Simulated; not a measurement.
Reactions of `CCC(F)(F)F`.

Calculated with an electronic-structure code (gas phase, PBE0-D4/def2-TZVP geometries, no zero-point term in ΔE). CCSD(T)/CBS is the MP2 limit (def2-TZVPP, def2-QZVPP) plus CCSD(T) − MP2 in def2-TZVPP, frozen cores. This one scheme is used for every species. One conformer a species, not always the lowest.

(1) Order these by ΔE at CCSD(T)/CBS, lowest first. (An estimate is asked.)
A. `CCC(F)(F)F` + `OCF` → `FCOC(F)(F)F` + `CC`
B. `CCC(F)(F)F` + `CCCO` → `CCCOC` + `CC(F)(F)F`
C. `CCC(F)(F)F` + HCl → `CCCl` + `FC(F)F`
D. `CCC(F)(F)F` + `N[SiH3]` → `CCN[SiH3]` + `FC(F)F`

Largest T1 diagnostic: 0.012, for `FCOC(F)(F)F`.

## Answers

(1) A (+7.2 kcal/mol), B (+9.6 kcal/mol), C (+11.8 kcal/mol), D (+15.4 kcal/mol).

Wall times of runs on species here: PBE0-D4/def2-TZVP vibrational analysis (12 runs), 1.5 s to 5 min each. They ran on 2 to 4 threads of various AMD EPYC and Arm Neoverse processors (where recorded), plus one NVIDIA H100 GPU for one of the runs. Some shared hosts and GPUs; development build.
